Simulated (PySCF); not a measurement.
Isomers of C7H12O.

All values: PBE0/pcSseg-1 (PySCF) at GFN2-xTB geometries, gas phase, one conformer each.

Question: Rank by LUMO energy, highest first.
A. `[CH3:1][O:2][C@:3]1([CH3:4])[CH:5]=[C:6]([CH3:7])[CH2:8]1` with C1–O2–C3–C4 70°
B. `[CH2:1]=[CH:2][C:3](=[O:4])[C:5]([CH3:6])([CH3:7])[CH3:8]` with C1–C2–C3–O4 0°
C. `[CH3:1][O:2][C:3]1=[CH:4][CH2:5][CH2:6][CH2:7][CH2:8]1` with C1–O2–C3–C4 -2°, C3–C4–C5–C6 -16°, C4–C5–C6–C7 47°, C5–C6–C7–C8 -65°, C6–C7–C8–C3 48°
D. `[CH2:1]=[CH:2][C:3]([CH3:4])([CH:5]=[CH2:6])[O:7][CH3:8]` with C1–C2–C3–C4 80°, C2–C3–C5–C6 106°, C2–C3–O7–C8 180°
E. `[CH2:1]=[CH:2][C:3](=[CH2:4])[O:5][CH:6]([CH3:7])[CH3:8]` with C1–C2–C3–C4 178°, C2–C3–O5–C6 180°, C3–O5–C6–C7 159°
F. `[CH2:1]1[CH2:2][C@@H:3]([CH:4]2[CH2:5][CH2:6]2)[CH2:7][O:8]1` with C2–C3–C4–C5 -85°, O8–C1–C2–C3 13°, C1–C2–C3–C4 -107°, C3–C4–C5–C6 -109°, C2–C3–C7–O8 -31°

Answer: F (1.44 eV), C (1.14 eV), A (0.50 eV), D (0.11 eV), E (-0.51 eV), B (-1.60 eV).

Question: Rank by HOMO–LUMO gap, highest first.
A. `[CH2:1]1[CH2:2][C@@H:3]([CH:4]2[CH2:5][CH2:6]2)[CH2:7][O:8]1` with C2–C3–C4–C5 -85°, O8–C1–C2–C3 13°, C1–C2–C3–C4 -107°, C3–C4–C5–C6 -109°, C2–C3–C7–O8 -31°
B. `[CH3:1][O:2][C@H:3]1[CH2:4][C@@H:5]2[CH2:6][C@@H:7]2[CH2:8]1` with C1–O2–C3–C4 169°, O2–C3–C4–C5 146°, C3–C4–C5–C6 50°, C4–C5–C6–C7 -97°, C5–C6–C7–C8 97°
C. `[CH2:1]=[C:2]([CH3:3])[CH2:4][C:5](=[CH2:6])[O:7][CH3:8]` with C1–C2–C4–C5 -106°, C2–C4–C5–C6 87°, C4–C5–O7–C8 177°
D. `[CH2:1]=[CH:2][C:3]([CH3:4])([CH:5]=[CH2:6])[O:7][CH3:8]` with C1–C2–C3–C4 80°, C2–C3–C5–C6 106°, C2–C3–O7–C8 180°
E. `[CH2:1]1[CH2:2][CH:3]([CH:4]2[CH2:5][O:6][CH2:7]2)[CH2:8]1` with C2–C3–C4–C5 -177°, C8–C1–C2–C3 10°, C1–C2–C3–C4 -129°, C3–C4–C5–O6 118°, C4–C5–O6–C7 -1°
F. `[CH2:1]=[CH:2][C:3](=[CH2:4])[O:5][CH:6]([CH3:7])[CH3:8]` with C1–C2–C3–C4 178°, C2–C3–O5–C6 180°, C3–O5–C6–C7 159°

Answer: B (8.77 eV), A (8.54 eV), E (8.35 eV), D (7.38 eV), C (6.83 eV), F (5.89 eV).

Question: Rank by HOMO energy, highest first.
A. `[CH2:1]=[CH:2][C:3](=[O:4])[C:5]([CH3:6])([CH3:7])[CH3:8]` with C1–C2–C3–O4 0°
B. `[CH3:1][O:2][C:3]1=[CH:4][CH2:5][CH2:6][CH2:7][CH2:8]1` with C1–O2–C3–C4 -2°, C3–C4–C5–C6 -16°, C4–C5–C6–C7 47°, C5–C6–C7–C8 -65°, C6–C7–C8–C3 48°
C. `[CH2:1]=[CH:2][C:3](=[CH2:4])[O:5][CH:6]([CH3:7])[CH3:8]` with C1–C2–C3–C4 178°, C2–C3–O5–C6 180°, C3–O5–C6–C7 159°
D. `[CH2:1]1[CH2:2][CH:3]([CH:4]2[CH2:5][O:6][CH2:7]2)[CH2:8]1` with C2–C3–C4–C5 -177°, C8–C1–C2–C3 10°, C1–C2–C3–C4 -129°, C3–C4–C5–O6 118°, C4–C5–O6–C7 -1°

Answer: B (-6.17 eV), C (-6.40 eV), D (-7.02 eV), A (-7.17 eV).

All values together:

| SMILES | μ (D) | HOMO (eV) | LUMO (eV) | lowest IAO charge (e) | highest IAO charge (e) | lowest Hirshfeld charge (e) | highest Hirshfeld charge (e) |
| --- | --- | --- | --- | --- | --- | --- | --- |
| COC1=CCCCC1 | 0.74 | -6.17 | 1.14 | -0.339 (O) | +0.190 (C) | -0.113 (O) | +0.067 (C) |
| C=CC/C=C\OCC | 2.01 | -6.29 | 0.35 | -0.423 (C) | +0.158 (H) | -0.120 (C) | +0.049 (H) |
| C[C@@H]1C[C@]12CCOC2 | 1.65 | -7.15 | 1.52 | -0.417 (C) | +0.150 (H) | -0.157 (O) | +0.047 (H) |
| CO[C@]1(C)C=C(C)C1 | 1.23 | -6.97 | 0.50 | -0.441 (C) | +0.235 (C) | -0.146 (O) | +0.087 (C) |
| C1C[C@@H](C2CC2)CO1 | 1.57 | -7.11 | 1.44 | -0.400 (O) | +0.150 (H) | -0.156 (O) | +0.046 (H) |
| C=CC(=C)OC(C)C | 1.11 | -6.40 | -0.51 | -0.435 (C) | +0.210 (C) | -0.150 (C) | +0.074 (C) |
| C=C1[C@@H](CO)C[C@@H]1C | 1.97 | -7.26 | 0.03 | -0.548 (O) | +0.344 (H) | -0.234 (O) | +0.147 (H) |
| CO[C@H]1C[C@@H]2C[C@@H]2C1 | 1.08 | -7.20 | 1.57 | -0.390 (O) | +0.157 (H) | -0.141 (O) | +0.050 (C/H) |
| C=C(C)CC(=C)OC | 1.19 | -6.48 | 0.36 | -0.438 (C) | +0.215 (C) | -0.164 (C) | +0.081 (C) |
| C=CC(=O)C(C)(C)C | 2.64 | -7.17 | -1.60 | -0.421 (O) | +0.366 (C) | -0.217 (O) | +0.162 (C) |
| C=CC(C)(C=C)OC | 1.27 | -7.27 | 0.11 | -0.434 (C) | +0.214 (C) | -0.139 (O) | +0.089 (C) |
| C1CC(C2COC2)C1 | 2.15 | -7.02 | 1.33 | -0.428 (O) | +0.137 (H) | -0.182 (O) | +0.039 (H) |

Conformers: `[CH3:1][O:2][C:3]1=[CH:4][CH2:5][CH2:6][CH2:7][CH2:8]1` with C1–O2–C3–C4 -2°, C3–C4–C5–C6 -16°, C4–C5–C6–C7 47°, C5–C6–C7–C8 -65°, C6–C7–C8–C3 48°; `[CH2:1]=[CH:2][CH2:3]/[CH:4]=[CH:5]\[O:6][CH2:7][CH3:8]` with C1–C2–C3–C4 116°, C2–C3–C4–C5 111°, C4–C5–O6–C7 -176°, C5–O6–C7–C8 -173°; `[CH3:1][C@@H:2]1[CH2:3][C@:4]12[CH2:5][CH2:6][O:7][CH2:8]2` with C1–C2–C3–C4 -111°, C2–C3–C4–C5 112°, C3–C4–C5–C6 129°, C4–C5–C6–O7 32°; `[CH3:1][O:2][C@:3]1([CH3:4])[CH:5]=[C:6]([CH3:7])[CH2:8]1` with C1–O2–C3–C4 70°; `[CH2:1]1[CH2:2][C@@H:3]([CH:4]2[CH2:5][CH2:6]2)[CH2:7][O:8]1` with C2–C3–C4–C5 -85°, O8–C1–C2–C3 13°, C1–C2–C3–C4 -107°, C3–C4–C5–C6 -109°, C2–C3–C7–O8 -31°; `[CH2:1]=[CH:2][C:3](=[CH2:4])[O:5][CH:6]([CH3:7])[CH3:8]` with C1–C2–C3–C4 178°, C2–C3–O5–C6 180°, C3–O5–C6–C7 159°; `[CH2:1]=[C:2]1[C@@H:3]([CH2:4][OH:5])[CH2:6][C@@H:7]1[CH3:8]` with C2–C3–C4–O5 -70°, C3–C4–O5–H 57°; `[CH3:1][O:2][C@H:3]1[CH2:4][C@@H:5]2[CH2:6][C@@H:7]2[CH2:8]1` with C1–O2–C3–C4 169°, O2–C3–C4–C5 146°, C3–C4–C5–C6 50°, C4–C5–C6–C7 -97°, C5–C6–C7–C8 97°; `[CH2:1]=[C:2]([CH3:3])[CH2:4][C:5](=[CH2:6])[O:7][CH3:8]` with C1–C2–C4–C5 -106°, C2–C4–C5–C6 87°, C4–C5–O7–C8 177°; `[CH2:1]=[CH:2][C:3](=[O:4])[C:5]([CH3:6])([CH3:7])[CH3:8]` with C1–C2–C3–O4 0°; `[CH2:1]=[CH:2][C:3]([CH3:4])([CH:5]=[CH2:6])[O:7][CH3:8]` with C1–C2–C3–C4 80°, C2–C3–C5–C6 106°, C2–C3–O7–C8 180°; `[CH2:1]1[CH2:2][CH:3]([CH:4]2[CH2:5][O:6][CH2:7]2)[CH2:8]1` with C2–C3–C4–C5 -177°, C8–C1–C2–C3 10°, C1–C2–C3–C4 -129°, C3–C4–C5–O6 118°, C4–C5–O6–C7 -1°.

Time and hardware: 12 timed runs behind this (PBE0/pcSseg-1 NMR shielding; inputs of 20 atoms) took 24 s to 2.6 min of wall time each (median 31 s), on one thread of various AMD EPYC, Arm Neoverse and Intel Xeon processors (where recorded). Some hosts were shared with other jobs.
